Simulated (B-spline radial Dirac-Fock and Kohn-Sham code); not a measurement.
These are calculated numbers from a B-spline atomic structure program; the model is Dirac-Fock densities.

Question: This computed X-ray form factor belongs to an atom or ion in its tabulated ground configuration. Which?

```
sin θ/λ (Å⁻¹)      f₀
         0.05  38.980
         0.06  38.971
         0.08  38.948
         0.09  38.934
         0.12  38.883
         0.15  38.818
         0.96  32.608
         1.21  29.699
         3.84  11.566
```

Answer: Db⁶⁶⁺, with 39 electrons in [Kr] 4d3. f₀ tends to the number of electrons as s goes to zero, which the first rows give only roughly, and the rate of fall reflects the nuclear charge, 105.

Question: This computed X-ray form factor belongs to an atom or ion in its tabulated ground configuration. Which?

```
sin θ/λ (Å⁻¹)      f₀
         0.05  86.602
         0.25  78.219
          0.3  75.014
         0.45  64.864
          0.7  50.648
          1.2  34.523
            3  13.606
          3.5  11.926
            5   7.738
```

Answer: Md¹⁴⁺, with 87 electrons in [Xe] 4f14 5d10 5f6 6s2 6p1. f₀ tends to the number of electrons as s goes to zero, which the first rows give only roughly, and the rate of fall reflects the nuclear charge, 101.

Question: This computed X-ray form factor belongs to an atom or ion in its tabulated ground configuration. Which?

```csv
sin θ/λ (Å⁻¹),f₀
0.15,31.251
0.2,30.047
0.25,28.670
0.3,27.207
0.9,13.842
1.2,9.908
1.6,6.995
2,5.688
3.5,3.071
```

Answer: Nb⁸⁺, with 33 electrons in [Ar] 3d10 4s2 4p3. f₀ tends to the number of electrons as s goes to zero, which the first rows give only roughly, and the rate of fall reflects the nuclear charge, 41.
